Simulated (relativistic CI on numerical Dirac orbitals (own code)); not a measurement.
# Level scheme of Db⁹⁷⁺

Calculated at this level of theory: Dirac-Coulomb-Breit CI, orbitals from a KLI potential per configuration, model QED, unscaled Slater integrals (own radial code, finite nucleus).

Configurations in the expansion (outside the closed core 1s2): 2s2 2p4, 2s 2p5, 2p6, 2s2 2p3 3s, 2s2 2p3 3p, 2s2 2p3 3d, 2p5 3s, 2p5 3p, 2s 2p4 3s, 2p5 3d, 2s 2p4 3p, 2s2 2p3 4s, 2s 2p4 3d, 2s2 2p3 4p, 2s2 2p3 4d, 2s2 2p3 4f. Levels of other configurations are missing.

The lowest level is 2s2 2p4 3P_2, with 67 % of that term; Hund's rules for 2s2 2p4 give 3P with J = 2, in agreement.

| No. | Configuration | Term | J | E (10³ cm⁻¹) | % | Next component (%) | Landé g |
| --- | --- | --- | --- | --- | --- | --- | --- |
| 1 | 2s2 2p4 | 3P | 2 | 0 | 67 | 33 1D | 1.261 |
| 2 | 2s2 2p4 | 1S | 0 | 859 | 66 | 34 3P |  |
| 3 | 2s2 2p4 | 3P | 1 | 62756 | 100 |  | 1.436 |
| 4 | 2s2 2p4 | 1D | 2 | 62859 | 67 | 33 3P | 1.079 |
| 5 | 2s 2p5 | 3P° | 2 | 68558 | 100 |  | 1.416 |
| 6 | 2s 2p5 | 1P° | 1 | 69743 | 66 | 34 3P° | 1.107 |
| 7 | 2s2 2p4 | 3P | 0 | 126376 | 66 | 34 1S |  |
| 8 | 2s 2p5 | 3P° | 0 | 131640 | 100 |  |  |
| 9 | 2s 2p5 | 3P° | 1 | 131989 | 66 | 34 1P° | 1.212 |
| 10 | 2p3(2P°) 3s | 3P° | 2 | 136118 | 50 | 23 5S° | 1.435 |
| 11 | 2p3(2P°) 3s | 1P° | 1 | 136242 | 33 | 28 3D° | 1.087 |
| 12 | 2p3(2P°) 3p | 3D | 2 | 137867 | 26 | 22 1D | 1.102 |
| 13 | 2p3(2P°) 3p | 3P | 1 | 137881 | 33 | 19 5P | 1.420 |
| 14 | 2p6 | 1S | 0 | 138837 | 100 |  |  |
| 15 | 2p3(2P°) 3p | 3D | 3 | 156021 | 51 | 23 5P | 1.282 |
| 16 | 2p3(4S°) 3p | 3P | 1 | 156039 | 34 | 29 1P | 1.285 |
| 17 | 2p3(2P°) 3p | 3P | 2 | 156429 | 46 | 22 1D | 1.280 |
| 18 | 2p3(2D°) 3p | 3P | 0 | 156801 | 68 | 32 1S |  |
| 19 | 2p3(2P°) 3d | 3D° | 2 | 157497 | 33 | 28 3F° | 1.008 |
| 20 | 2p3(2P°) 3d | 3F° | 3 | 157576 | 27 | 23 1F° | 1.020 |
| 21 | 2p3(2P°) 3d | 3D° | 1 | 157647 | 37 | 27 3P° | 1.022 |
| 22 | 2p3(2P°) 3d | 3P° | 0 | 157759 | 66 | 23 5D° |  |
| 23 | 2p3(2P°) 3d | 3F° | 4 | 161250 | 52 | 23 5D° | 1.205 |
| 24 | 2p3(4S°) 3d | 3D° | 2 | 161404 | 34 | 28 3P° | 1.185 |
| 25 | 2p3(2P°) 3d | 3D° | 3 | 161570 | 49 | 21 1F° | 1.191 |
| 26 | 2p3(2P°) 3d | 1P° | 1 | 161769 | 31 | 30 3D° | 1.096 |
| 27 | 2p3(4S°) 3s | 5S° | 2 | 198802 | 54 | 36 3D° | 1.544 |
| 28 | 2p3(2D°) 3s | 3D° | 3 | 198936 | 100 |  | 1.256 |
| 29 | 2p3(4S°) 3s | 3S° | 1 | 198963 | 56 | 44 3D° | 1.261 |
| 30 | 2p3(2D°) 3s | 1D° | 2 | 199079 | 68 | 31 3D° | 0.971 |
| 31 | 2p3(2P°) 3s | 3P° | 0 | 199795 | 100 |  |  |
| 32 | 2p3(2P°) 3s | 3P° | 1 | 199812 | 67 | 33 1P° | 1.251 |
| 33 | 2p3(4S°) 3p | 5P | 1 | 200467 | 46 | 22 3D | 1.596 |
| 34 | 2p3(2D°) 3p | 3F | 2 | 200505 | 33 | 29 3P | 1.149 |
| 35 | 2p3(2D°) 3p | 3F | 3 | 200576 | 44 | 33 1F | 1.034 |
| 36 | 2p3(2D°) 3p | 3P | 2 | 201369 | 48 | 22 1D | 1.256 |
| 37 | 2p3(2P°) 3p | 3D | 1 | 201397 | 74 | 22 1P | 0.584 |
| 38 | 2p3(2P°) 3p | 3P | 0 | 202228 | 66 | 34 1S |  |
| 39 | 2p3(2P°) 4s | 3P° | 2 | 203029 | 50 | 23 5S° | 1.440 |
| 40 | 2p3(2P°) 4s | 1P° | 1 | 203069 | 33 | 28 3D° | 1.083 |
| 41 | 2p3(2P°) 4p | 3D | 2 | 203728 | 26 | 22 1D | 1.110 |
| 42 | 2p3(2P°) 4p | 3P | 1 | 203735 | 33 | 19 5P | 1.413 |
| 43 | 2s 2p4(3P)<4P> 3s | 5P | 3 | 203839 | 68 | 32 3D | 1.481 |
| 44 | 2s 2p4(3P)<4P> 3s | 3P | 2 | 204305 | 56 | 19 3D | 1.311 |
| 45 | 2s 2p4(1S)<2S> 3s | 3S | 1 | 205376 | 66 | 19 5P | 1.922 |
| 46 | 2s 2p4(3P)<2P> 3s | 1P | 1 | 205495 | 37 | 34 3D | 0.931 |
| 47 | 2s 2p4(3P)<2P> 3s | 3P | 2 | 205640 | 59 | 20 1D | 1.316 |
| 48 | 2s 2p4(3P)<4P> 3p | 3D° | 3 | 205651 | 41 | 23 5D° | 1.259 |
| 49 | 2s 2p4(3P)<4P> 3p | 5P° | 2 | 205696 | 28 | 26 3P° | 1.517 |
| 50 | 2s 2p4(1S)<2S> 3s | 1S | 0 | 205982 | 66 | 34 3P |  |
| 51 | 2s 2p4(1S)<2S> 3p | 3P° | 1 | 207132 | 50 | 25 1P° | 1.256 |
| 52 | 2s 2p4(3P)<2P> 3p | 3D° | 2 | 207169 | 31 | 25 3F° | 1.004 |
| 53 | 2s 2p4(3P)<2P> 3p | 3P° | 1 | 207169 | 33 | 23 3D° | 1.263 |
| 54 | 2s 2p4(1S)<2S> 3p | 3P° | 0 | 207177 | 77 | 19 5D° |  |
| 55 | 2p3(2P°) 4p | 3D | 3 | 211192 | 51 | 23 5P | 1.289 |
| 56 | 2p3(4S°) 4p | 3P | 1 | 211205 | 34 | 29 1P | 1.291 |
| 57 | 2p3(2P°) 4p | 3P | 2 | 211336 | 46 | 22 1D | 1.287 |
| 58 | 2p3(2D°) 4p | 3P | 0 | 211480 | 67 | 33 1S |  |
| 59 | 2p3(2P°) 4d | 3D° | 2 | 211748 | 33 | 28 3F° | 1.016 |
| 60 | 2p3(2P°) 4d | 3F° | 3 | 211775 | 27 | 24 1F° | 1.026 |
| 61 | 2p3(2P°) 4d | 3D° | 1 | 211801 | 37 | 27 3P° | 1.027 |
| 62 | 2p3(2P°) 4d | 3P° | 0 | 211844 | 66 | 23 5D° |  |
| 63 | 2p3(2P°) 4d | 3F° | 4 | 213362 | 52 | 23 5D° | 1.213 |
| 64 | 2p3(4S°) 4d | 3D° | 2 | 213415 | 34 | 28 3P° | 1.195 |
| 65 | 2p3(2P°) 4d | 3D° | 3 | 213474 | 49 | 20 1F° | 1.201 |
| 66 | 2p3(2P°) 4d | 1P° | 1 | 213552 | 31 | 30 3D° | 1.119 |
| 67 | 2p3(2P°) 4f | 3F | 3 | 213636 | 33 | 31 3G | 0.961 |
| 68 | 2p3(2P°) 4f | 3G | 4 | 213661 | 27 | 25 1G | 1.000 |
| 69 | 2p3(2P°) 4f | 3F | 2 | 213664 | 44 | 21 3D | 0.873 |
| 70 | 2p3(2P°) 4f | 3D | 1 | 213710 | 61 | 23 5F | 0.524 |

Energies count from the lowest computed level; ° marks odd parity. Percentages are summed over parent terms; the parents shown are those of the largest component, closed shells are left out there, and <> holds an intermediate term.

The mean weight of the leading LS term, summed over parents, in these 70 levels is 52 %, and that of the leading jj configuration (from the same eigenvectors) 100 %, so jj coupling describes them better and the LS labels are nominal.

At this charge energies of transitions that change n are usually good to better than 1 %, and those within a shell (Δn = 0) to a few per cent.

LS names give the leading component of a level, which can be under half, so a name can repeat, a term be missing and a line seem to break the LS rules.

Time and hardware: the calculation behind this needed 1.1 s on one thread (processor not recorded).
